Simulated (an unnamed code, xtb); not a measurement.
**C6H14O: 9 structures ranked**

9 gas-phase structures of C6H14O, from a drawn sample of its isomers (lower ones may exist). Each was relaxed with GFN2-xTB; where two conformers were screened, the lower at r2SCAN-D4/def2-SVP is listed:

A. `CCC(C)(C)OC`, a singlet
B. `CCOC(C)(C)C`, a singlet
C. `CCC(C)(O)CC`, a singlet
D. `CC[C@@H](C)[C@H](C)O`, a singlet
E. `CCCOC(C)C`, a singlet
F. `CC[C@H](C)CCO`, a singlet
G. `CC(C)CCCO`, a singlet
H. `CC(C)OC(C)C`, a singlet
I. `CCC[C@H](O)CC`, a singlet

**Question.** Estimate their order in r2SCAN-D4/def2-SVP energy at these geometries, lowest first.

**Answer.** Calculated order at r2SCAN-D4/def2-SVP: C (0.000), I (0.147), D (0.147), H (0.228), G (0.276), B (0.276), F (0.311), E (0.362), A (0.420) eV. Less than 1 kcal/mol parts I and D; G and B; B and F, so the order within those pairs means little.

Energies above the lowest of each column, in eV; the last columns are at PBE-D3(BJ)/def2-SVP geometries and were run for some of them only (a dash: not run or not comparable):

```json
{"structure": "C", "GFN2-xTB": "0.000", "HF/STO-3G": "0.223", "r2SCAN-D4/def2-SVP": "0.000", "PBE-D3(BJ)/def2-SVP": "0.000", "CCSD(T)/def2-SVP + ΔMP2/def2-TZVPP": "0.000"}
{"structure": "I", "GFN2-xTB": "0.112", "HF/STO-3G": "0.222", "r2SCAN-D4/def2-SVP": "0.147", "PBE-D3(BJ)/def2-SVP": "0.109", "CCSD(T)/def2-SVP + ΔMP2/def2-TZVPP": "0.157"}
{"structure": "D", "GFN2-xTB": "0.096", "HF/STO-3G": "0.299", "r2SCAN-D4/def2-SVP": "0.147", "PBE-D3(BJ)/def2-SVP": "0.123", "CCSD(T)/def2-SVP + ΔMP2/def2-TZVPP": "0.127"}
{"structure": "H", "GFN2-xTB": "0.052", "HF/STO-3G": "0.000", "r2SCAN-D4/def2-SVP": "0.228", "PBE-D3(BJ)/def2-SVP": "0.217", "CCSD(T)/def2-SVP + ΔMP2/def2-TZVPP": "0.309"}
{"structure": "G", "GFN2-xTB": "0.114", "HF/STO-3G": "0.305", "r2SCAN-D4/def2-SVP": "0.276", "PBE-D3(BJ)/def2-SVP": "0.224", "CCSD(T)/def2-SVP + ΔMP2/def2-TZVPP": "0.246"}
{"structure": "B", "GFN2-xTB": "0.065", "HF/STO-3G": "0.056", "r2SCAN-D4/def2-SVP": "0.276", "PBE-D3(BJ)/def2-SVP": "0.281", "CCSD(T)/def2-SVP + ΔMP2/def2-TZVPP": "0.329"}
{"structure": "F", "GFN2-xTB": "0.148", "HF/STO-3G": "0.363", "r2SCAN-D4/def2-SVP": "0.311", "PBE-D3(BJ)/def2-SVP": "0.248", "CCSD(T)/def2-SVP + ΔMP2/def2-TZVPP": "0.272"}
{"structure": "E", "GFN2-xTB": "0.135", "HF/STO-3G": "0.025", "r2SCAN-D4/def2-SVP": "0.362", "PBE-D3(BJ)/def2-SVP": "–", "CCSD(T)/def2-SVP + ΔMP2/def2-TZVPP": "–"}
{"structure": "A", "GFN2-xTB": "0.148", "HF/STO-3G": "0.192", "r2SCAN-D4/def2-SVP": "0.420", "PBE-D3(BJ)/def2-SVP": "–", "CCSD(T)/def2-SVP + ΔMP2/def2-TZVPP": "–"}
```

CCSD(T)/def2-SVP + ΔMP2/def2-TZVPP puts C lowest of those it was run on; HF/STO-3G picks H. CCSD(T)/def2-SVP + ΔMP2/def2-TZVPP orders those it was run on as C (0.000), D (0.127), I (0.157), G (0.246), F (0.272), H (0.309), B (0.329) eV. Less than 1 kcal/mol parts D and I; G and F; F and H; H and B, so the order within those pairs means little. Flexible structures stand in one conformer each, not always the lowest. Frequencies (GFN2-xTB) were run for B, C, D, F, G, H, I alone. ΔMP2 is the change of the MP2 energy from the smaller to the larger basis.

Over these structures GFN2-xTB departs from r2SCAN-D4/def2-SVP by 0.077 eV on average once a common shift is removed. The r2SCAN-D4/def2-SVP energy: about 2.4 s on a shared host (unnamed code).

Hardware used for the timed runs behind this: 4 threads of Intel Xeon Platinum 8259CL (Skylake/Cascade Lake). The machines were shared, and the unnamed code was a development build.
